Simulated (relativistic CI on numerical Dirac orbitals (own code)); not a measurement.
**Rf55+: sensitivity of the levels to the model**

Base calculation: Dirac-Coulomb-Breit CI, separate exchange-only KLI orbitals for each configuration, QED by a radiative potential, unscaled Slater integrals.

CI space (outside the closed core [Ar] 3d10): 4s2 4p6 4d10 4f3, 4s2 4p6 4d9 4f4, 4s2 4p5 4d10 4f4, 4s2 4p6 4d10 4f2 5s, 4s2 4p6 4d10 4f2 5p, 4s2 4p6 4d10 4f 5s2, 4s 4p6 4d10 4f4, 4s2 4p6 4d9 4f3 5s, 4s2 4p6 4d10 4f 5s 5p, 4s2 4p6 4d10 4f2 5d, 4s2 4p6 4d9 4f2 5s2, 4s2 4p6 4d10 4f2 6s, 4s 4p6 4d10 4f2 5s2. Levels of other configurations are missing.

Variants: (1) P86 correlation estimate; (2) one mean potential for all configurations; (3) only the first configuration. Shifts of the energy above 4s2 4p6 4d10 4f3 4I°_9/2, in cm⁻¹, for the lowest level and the first level of each name with at least 55 % of one term (blank where a level changes its place among those of its configuration and J or its character, or is not in the variant):

```tsv
Level	Base	Δ(1)	Δ(2)	Δ(3)
4s2 4p6 4d10 4f3 4I°_9/2	0	0	0	0
4s2 4p6 4d10 4f3 4I°_11/2	219822	0	+99	-373
4s2 4p6 4d10 4f3 2K°_13/2	285137	0	+53	+159
4s2 4p6 4d10 4f3 4F°_5/2	288256	+1	+30	+2005
4s2 4p6 4d10 4f3 4G°_7/2	327140	+1	+1	+2420
4s2 4p6 4d10 4f3 4D°_1/2	349117	+1	-27	+2890
4s2 4p6 4d10 4f3 4I°_13/2	469807	0	+161	-270
4s2 4p6 4d10 4f3 2H°_11/2	520565	0	+118	+1177
4s2 4p6 4d10 4f3 2D°_5/2	556945	+1	+83	+1720
4s2 4p6 4d10 4f3 2P°_1/2	577058	+1	+61	+1940
4s2 4p6 4d10 4f3 2I°_13/2	581909	0	+67	+986
4s2 4p6 4d10 4f3 2L°_17/2	590259	+1	+68	+1565
```

At this charge energies of transitions that change n are usually good to better than 1 %, and those within a shell (Δn = 0) to a few per cent.

Ionisation energy from the two ground configurations alone: base 3236.43 eV; P86 correlation estimate 3238.7 eV.

LS names give the leading component of a level, which can be under half, so a name can repeat, a term be missing and a line seem to break the LS rules.

Time and hardware: 4 timed runs behind this took 0.09 to 2.2 s of wall time each, on one thread (processor not recorded).
